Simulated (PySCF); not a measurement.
**Structure revision by computed shifts**

A compound C$_{5}$H$_{15}$PSi gives the data below (simulated from a calculation) and was assigned the structure `CC(C)(C)C[SiH2]P`.

¹³C{¹H} NMR (computed): δ 9.4 (CH3, 2C), -3.1 (CH3, 3C).

¹H NMR (600 MHz, computed): δ 1.01 (m, 6H), 0.06 (m, 9H).

Level of theory: shieldings: GIAO PBE0/pcSseg-1, geometry: GFN2-xTB, in PySCF 2.14 (one conformer, no relativistic terms, no solvent model, equivalent nuclei averaged).

δ = σ(ref) − σ, references computed at the same level: ¹H (σref 31.72), ¹³C (σref 186.93) vs TMS.

**Question.** Compare with the shifts computed for the proposed structure, pairing carbons in order of shift.

**Answer.** Mapped SMILES: `[CH3:1][C:2]([CH3:3])([CH3:4])[CH2:5][SiH2:6][PH2:7]` (H(Xn): hydrogen on atom n).

```json
{"atom": "C1", "computed for proposal": "34.3", "given list": "9.4", "difference": "+24.9"}
{"atom": "C3", "computed for proposal": "34.3", "given list": "9.4", "difference": "+24.9"}
{"atom": "C4", "computed for proposal": "34.3", "given list": "-3.1", "difference": "+37.4"}
{"atom": "C5", "computed for proposal": "33.4", "given list": "-3.1", "difference": "+36.5"}
{"atom": "C2", "computed for proposal": "31.8", "given list": "-3.1", "difference": "+34.9"}
```

The rms difference is 32.2 ppm and the largest +37.4 ppm at C4 (methyl carbon). The proposal also would give 3 carbon signals, not 2. The carbon types in order of shift don't match either: CH3, CH3, CH3, CH2, C for the proposal against CH3, CH3, CH3, CH3, CH3 in the data. The proposal doesn't fit.

**Question.** Which isomer fits?

**Answer.** SMILES CP(C)[Si](C)(C)C.

1. δC 9.4: methyl carbon bonded to P.
2. δC -3.1: methyl carbon bonded to Si; an electropositive neighbour leaves it electron-rich and shielded.
3. δH 1.01: hydrogen on a methyl carbon bonded to P.
4. δH 0.06: hydrogen on a methyl carbon bonded to Si; an electropositive neighbour shields it, as in TMS itself.

This is the structure that produced the data.

Splittings by ³¹P in the carbon and heteronuclear signals aren't shown, as no couplings were computed. Shifts are as computed. Against solution values, carbons near 30 ppm lie about +3 ppm off and those near 130 ppm about +5 ppm. Of 1211 compounds with measured shifts, 218 miss one by over three times the rms of a fit or turn the order of signals round; such compounds aren't used in these exercises. Multiplicities follow the n + 1 count of equivalent neighbours, as no J values were calculated; m marks all less simple cases, F and P coupling included.

Timing: of two timed runs behind this (PBE0/pcSseg-1 NMR shielding; inputs of 22 atoms), the shorter took 43 s of wall time and the longer 2 min, on one thread of Arm Neoverse V1 (where recorded). Some hosts were shared, so the times are rough.
